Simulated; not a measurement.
No0.25+, 101.75 electrons, occupied as [Rn] 5f12.75 7s2 7p1 (fractional occupations, a model configuration). Method: Dirac Kohn-Sham, LDA (Slater exchange, Perdew-Wang correlation), spin-unpolarised, spherical densities, point nucleus; open shells are shared between the two j in proportion to 2j + 1; computed with a radial shooting solver on a logarithmic mesh with Libxc functionals.

Unscreened Slater integrals over Kohn-Sham orbitals (eV). Large and small components are both included.

| integral | value |
|---|---|
| F0(7p3/2,7p3/2) | 4.8541 |
| F2(7p3/2,7p3/2) | 2.6213 |
| F0(7p3/2,7p1/2) | 5.2889 |
| G2(7p3/2,7p1/2) | 2.6026 |
| F0(7p3/2,7s1/2) | 5.6878 |
| G1(7p3/2,7s1/2) | 2.5774 |
| F0(7p3/2,5f7/2) | 6.3529 |
| F2(7p3/2,5f7/2) | 0.78449 |
| G2(7p3/2,5f7/2) | 0.19470 |
| G4(7p3/2,5f7/2) | 0.17154 |
| F0(7p1/2,7p1/2) | 5.9276 |
| F0(7p1/2,7s1/2) | 6.5740 |
| G1(7p1/2,7s1/2) | 4.1626 |
| F0(7p1/2,5f7/2) | 7.6880 |
| G4(7p1/2,5f7/2) | 0.25934 |
| F0(7s1/2,7s1/2) | 7.5708 |
| F0(7s1/2,5f7/2) | 9.6403 |
| G3(7s1/2,5f7/2) | 0.49384 |
| F0(5f7/2,5f7/2) | 24.183 |
| F2(5f7/2,5f7/2) | 11.938 |
| F4(5f7/2,5f7/2) | 7.7908 |
| F6(5f7/2,5f7/2) | 5.7217 |

Cost: the calculation behind this took 0.33 s of wall time on one thread (processor not recorded).
